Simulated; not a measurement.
Question: Coulomb parameter of the 5d shell of the tantalum ion Ta2+ in the model configuration [Xe] 4f14 5d1.5 6p1.5, as a second difference U = [E(n + 0.5) + E(n - 0.5) - 2 E(n)] / (0.5)^2 with all orbitals relaxed. "Bare": the charge of the atom changes with n. "Screened": the 6p shell takes up the change at fixed total charge, which measures U(5d,5d) + U(6p,6p) - 2 U(5d,6p). Method: Dirac Kohn-Sham, PBE, spin-unpolarised, spherical densities, finite nucleus; open shells are shared between the two j in proportion to 2j + 1; Fermi nuclear charge, rms radius 5.3507 fm; computed with a radial shooting solver on a logarithmic mesh with Libxc functionals. Estimate both.

Answer: U(bare) = 10.627 eV, U(screened by 6p) = 1.632 eV.

Cost: 5 timed runs behind this needed 0.24 to 0.26 s of wall time each (median 0.25 s), on one thread (processor not recorded).
